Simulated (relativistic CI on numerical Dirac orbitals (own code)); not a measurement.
Radial Dirac CI calculation of Md6+.

Command:

```sh
python run_levels.py task.json out
```

Input:

```
atom Md  Z=101  charge=6  electrons=95
nucleus A=258  rms_radius_fm=5.8921
hamiltonian dirac-coulomb  breit=on  qed=on  c_scale=1
orbitals kli  potential=per-configuration
slater_scale 1.2
correlation none
mixing on
grid step=0.0125 r_max=37.1
scf mixing=0.7 start=green max_iterations=150 tolerance=2e-08 node_fill=0.05
configurations
  [Rn] 5f9
  [Xe] 4f14 5d10 5f11 6p6
  [Xe] 4f14 5d10 5f10 6s 6p6
end
```

Output:

```
SCF 1: [Rn] 5f9
 iter      energy (Ha)   residual   last orbital (Ha)
    1    -35653.435511   4.66e+00     -7.15171
    2    -35768.696204   2.10e+00     -3.54376
    3    -35784.505280   2.90e-01     -4.13701
    4    -35784.875536   8.11e-02     -3.94660
    5    -35784.894774   9.07e-03     -3.86520
    6    -35784.896948   1.91e-03     -3.87125
    7    -35784.897593   3.63e-04     -3.87339
    8    -35784.897489   4.26e-05     -3.87316
    9    -35784.897498   4.92e-06     -3.87319
   10    -35784.897499   8.00e-08     -3.87319
   11    -35784.897499   7.66e-09     -3.87319
SCF 2: [Xe] 4f14 5d10 5f11 6p6
 iter      energy (Ha)   residual   last orbital (Ha)
    1    -35641.603810   4.81e+00     -7.15171
    2    -35758.492408   2.45e+00     -3.42781
    3    -35779.879362   3.74e-01     -4.15478
    4    -35780.398706   1.70e-01     -3.97411
    5    -35780.511398   1.44e-02     -3.81736
    6    -35780.514308   5.74e-03     -3.82384
    7    -35780.516323   1.38e-03     -3.82856
    8    -35780.516090   3.52e-04     -3.82784
    9    -35780.516019   2.27e-05     -3.82762
   10    -35780.516013   9.78e-06     -3.82760
   11    -35780.516015   2.75e-06     -3.82761
   12    -35780.516015   2.33e-07     -3.82761
   13    -35780.516015   4.43e-08     -3.82761
   14    -35780.516015   1.10e-08     -3.82761
SCF 3: [Xe] 4f14 5d10 5f10 6s 6p6
 iter      energy (Ha)   residual   last orbital (Ha)
    1    -35647.598694   4.74e+00     -7.15171
    2    -35763.850118   2.27e+00     -3.48404
    3    -35782.229845   3.30e-01     -4.14195
    4    -35782.673114   1.22e-01     -3.95728
    5    -35782.727281   1.17e-02     -3.84006
    6    -35782.729717   3.95e-03     -3.84620
    7    -35782.730986   5.57e-04     -3.84977
    8    -35782.730847   2.83e-05     -3.84939
    9    -35782.730852   9.82e-06     -3.84941
   10    -35782.730854   3.02e-07     -3.84942
   11    -35782.730854   1.77e-08     -3.84942
orbital energies (Ha): 5p3/2 -13.4748  5d3/2 -9.1394  5d5/2 -8.5748  6p1/2 -4.6158  6p3/2 -3.8732  5f5/2 -3.7144  5f7/2 -3.6193  6s -5.5814
configuration averages (Ha): Dirac-Coulomb, Breit, QED
  5f9 6s2                     -35784.897499   53.208233   38.145344
  5f11                        -35780.516015   53.183715   38.124553
  5f10 6s                     -35782.730854   53.195815   38.134840
levels: no., configuration, term, J, E (cm-1), weight
   1 5f9 6s2                6H*  15/2             0.0  0.75
   2 5f9 6s2                6H*  13/2         11943.7  0.86
   3 5f9 6s2                6F*  11/2         12703.1  0.43
   4 5f9 6s2                4F*  9/2          13229.6  0.38
   5 5f9 6s2                6H*  11/2         18585.5  0.46
   6 5f9 6s2                6H*  9/2          20978.8  0.55
   7 5f9 6s2                6F*  7/2          22750.6  0.54
   8 5f9 6s2                6F*  3/2          23352.5  0.34
   9 5f9 6s2                6H*  7/2          24120.9  0.52
  10 5f9 6s2                6H*  5/2          26120.4  0.44
  11 5f9 6s2                2K*  15/2         26823.1  0.25
  12 5f9 6s2                6F*  5/2          27435.0  0.54
  13 5f9 6s2                6F*  1/2          28780.3  0.60
  14 5f9 6s2                4K*  17/2         34483.0  0.47
lowest total energy -35693.944264 Ha
end: converged
```

Against the reference input this run has: Slater scale 1.2, SCF mixing 0.7. The reference run ends at -35693.901173 Ha with Breit and QED terms.
